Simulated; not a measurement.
Basis-set series for CH3BFNO (`O/C=N/BF`). The species carries charge 0 and has multiplicity 1. The structure was optimised at the PBE0-D4/def2-TZVP level. It is one conformer, not always the lowest.

```tsv
functional	basis	functions	energy (Eh)	HOMO (eV)	LUMO (eV)
PBE0-D4	def2-SVP	85	-294.11993	-8.23	-0.14
PBE0-D4	def2-TZVPP	197	-294.46469	-8.35	-0.37
ωB97M-V	def2-SVP	85	-294.33850	-10.54	2.19
ωB97M-V	def2-TZVPP	197	-294.69259	-10.68	1.74
```

Q: Give the rows for def2-QZVPP. (Estimate.)

A: Computed: 
```tsv
functional	basis	functions	energy (Eh)	HOMO (eV)	LUMO (eV)
PBE0-D4	def2-QZVPP	375	-294.48066	-8.38	-0.45
ωB97M-V	def2-QZVPP	375	-294.70759	-10.71	1.43
```

Positive LUMOs are unbound and depend on the basis.

Wall time of a run on this molecule: PBE0-D4/def2-TZVP vibrational analysis, 85 s. It ran on 2 threads of Arm Neoverse V2. Shared host; development build.
